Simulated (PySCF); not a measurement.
## CHNSZn

The system: CHNSZn, a small molecule; neutral, singlet. The structure, one conformer, was relaxed in the gas phase by PBE0-D3(BJ)/def2-SVP. No frequency run checks that it is a minimum.

SMILES: N#[C][Zn][SH]

```csv
atom,x (Å),y (Å),z (Å)
S1,1.401,1.764,0.402
Zn2,-0.096,0.243,0.073
C3,-1.441,-1.076,-0.208
N4,-2.252,-1.887,-0.384
H5,2.413,0.919,0.097
```

Shieldings: GIAO PBE0/pcSseg-2. Shifts are against computed references at the same level: C TMS (σ 184.1 ppm), H TMS (σ 31.24 ppm). Core levels by delta-SCF with SCAN, pcX-2 on the ionised atom and pcseg-1 elsewhere, spin-free X2C (2p3/2 is the spin-free 2p value less a third of a first-order spin-orbit splitting); from the vacuum level, for chosen atoms.

Problem. Give the NMR and core-level values of the distinct atoms.

Solution. 
| atoms | bonded to | σ (ppm) | δ (ppm) | core level (eV) |
| --- | --- | --- | --- | --- |
| S1 | 1 Zn + 1 H | 781.8 | - | 2p3/2 169.79 |
| Zn2 | 1 C + 1 S | 1640.1 | - | - |
| C3 | 1 N + 1 Zn | 55.2 | 129.0 | 1s 291.70 |
| N4 | 1 C | -98.4 | - | 1s 405.25 |
| H5 | 1 S | 31.32 | -0.08 | - |

Values are those of this one static structure; atoms that internal rotation interchanges would show their mean in an NMR spectrum.

The core-hole states of C3, N4 are spin-contaminated (⟨S²⟩ 0.83, 0.83 against 0.75 for a pure doublet), so those values and differences from them are less sure.

Problem. By CAM-B3LYP/def2-SVPD (TDDFT singlets, Tamm-Dancoff triplets, ionisation by delta-SCF), where does absorption start, and what does vertical ionisation take?

Solution. The lowest singlet lies at 5.30 eV (f 0.004), the strongest of the first 6 at 5.53 eV (f 0.049), the lowest triplet at 5.08 eV; vertical ionisation takes 10.43 eV.

The 3 runs behind this took 100 s in all, one thread each of Intel Xeon Platinum 8259CL on a shared host, launched as `OMP_NUM_THREADS=1 python cluster_run.py task.json out`.
